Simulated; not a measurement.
MP2, SCS-MP2 and SOS-MP2 from spin components

System: CH₃Cl₃Si, singlet, geometry from GFN2-xTB. Level: MP2/def2-SVPD. Sums are taken with unrounded values, so a last digit can differ.

Input for the program:
Input:
```yaml
crystal:
  periodic: [false, false, false]
  atoms:
    - {symbol: C, position_ang: [-2.08905939, -0.41045108, 0.06682662]}
    - {symbol: Si, position_ang: [-0.22604785, -0.04441309, 0.00723101]}
    - {symbol: Cl, position_ang: [0.66117005, -1.19391603, -1.40082202]}
    - {symbol: Cl, position_ang: [0.08336237, 1.90243108, -0.44574696]}
    - {symbol: Cl, position_ang: [0.61577648, -0.44124632, 1.80305426]}
    - {symbol: H, position_ang: [-2.27843204, -1.44930022, 0.32242894]}
    - {symbol: H, position_ang: [-2.58832563, 0.20706399, 0.80831867]}
    - {symbol: H, position_ang: [-2.55946732, -0.21684246, -0.89319118]}
basis:
  gaussian:
    orbitals: def2-SVPD
magnetization: {spin_polarized: false}
correlation: {method: mp2}
```

It gave an SCF energy of -1706.689363 Eh, a same-spin correlation energy of -0.178429 Eh and an opposite-spin one of -0.503190 Eh.

**Question.** Work out the MP2, SCS-MP2 (6/5 and 1/3) and SOS-MP2 (1.3 and 0) correlation and total energies.

**Answer.** MP2: -0.503190 + (-0.178429) = -0.681620 Eh, total -1707.370983 Eh, as the program printed. SCS-MP2: 1.2 × (-0.503190) + (-0.178429)/3 = -0.663305 Eh, total -1707.352668 Eh. SOS-MP2: 1.3 × (-0.503190) = -0.654147 Eh, total -1707.343510 Eh. Opposite spins carry 74 % of the MP2 correlation; same-spin pairs are already kept apart by exchange.
